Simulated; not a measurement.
The astatine ion At34+, 51 electrons, occupied as [Kr] 4d10 4f5.

Method: scalar-relativistic Kohn-Sham, LB94 model potential, spin-polarised, spherical densities, finite nucleus; open shells are filled with parallel spins first (spin-orbit coupling, left out, can overturn this in heavy ions); Fermi nuclear charge, rms radius 5.5391 fm; computed with a radial shooting solver on a logarithmic mesh with Libxc functionals.

Energy parts (Ry):
kinetic: 51042.2804
electron-nucleus: -106715.1636
Hartree: 11904.7536
(The LB94 potential has no energy functional, so no total or exchange-correlation energy is given.)

Orbitals (lengths in bohr, moments of r in powers of bohr; <r^-3> diverges for s and p1/2):
| orbital | occ. | eigenvalue (Ry) | <r^4> | <1/r> | <r^-3> |
|---|---|---|---|---|---|
| 1s down | 1 | -7161.853 | 2.937e-07 | 107.3 | - |
| 1s up | 1 | -7161.853 | 2.937e-07 | 107.3 | - |
| 2s down | 1 | -1376.877 | 0.00004168 | 25.24 | - |
| 2s up | 1 | -1376.860 | 0.00004168 | 25.24 | - |
| 2p down | 3 | -1185.972 | 0.00003541 | 21.90 | 34380 |
| 2p up | 3 | -1185.958 | 0.00003541 | 21.90 | 34380 |
| 3s up | 1 | -406.9507 | 0.001461 | 9.371 | - |
| 3s down | 1 | -406.9041 | 0.001456 | 9.377 | - |
| 3p up | 3 | -352.6722 | 0.001645 | 8.418 | 8143 |
| 3p down | 3 | -352.6026 | 0.001638 | 8.424 | 8155 |
| 3d up | 5 | -299.9421 | 0.001252 | 7.876 | 965.2 |
| 3d down | 5 | -299.9052 | 0.001246 | 7.881 | 966.4 |
| 4s up | 1 | -160.3002 | 0.02658 | 4.233 | - |
| 4s down | 1 | -159.6327 | 0.02670 | 4.227 | - |
| 4p up | 3 | -141.6013 | 0.03353 | 3.837 | 2301 |
| 4p down | 3 | -140.9703 | 0.03372 | 3.829 | 2290 |
| 4d up | 5 | -121.3000 | 0.03792 | 3.541 | 258.2 |
| 4d down | 5 | -120.6838 | 0.03822 | 3.534 | 257.0 |
| 4f up | 5 | -100.3027 | 0.03370 | 3.285 | 61.13 |
| 4f down | 0 | -99.71479 | 0.03399 | 3.285 | 61.27 |
| 5s up | 0 | -84.67148 | 0.2729 | 2.270 | - |
| 5s down | 0 | -84.40008 | 0.2753 | 2.265 | - |
| 5p up | 0 | -76.96465 | 0.3455 | 2.100 | 874.6 |
| 5p down | 0 | -76.71796 | 0.3489 | 2.095 | 870.5 |

The highest occupied level is 4f up at -1364.7 eV. Summed over all electrons, <r^2> = 4.078 bohr^2, which gives a Langevin (diamagnetic) susceptibility term of -3.23 x 10^-6 cm^3/mol. The spin density at the nucleus is -10.19 e/bohr^3 (1s 0.13, 2s 4.85, 3s -61.39, 4s 46.21). For comparison, the ionisation energy in NIST's Atomic Spectra Database is 1380 eV (theoretical). In exact Kohn-Sham theory the highest level is minus the ionisation energy, but local and semilocal functionals leave it too shallow, through self-interaction and a potential that decays too fast; potentials with the right tail come closer.

Run time: the calculation behind this took 0.2 s on one thread (processor not recorded).
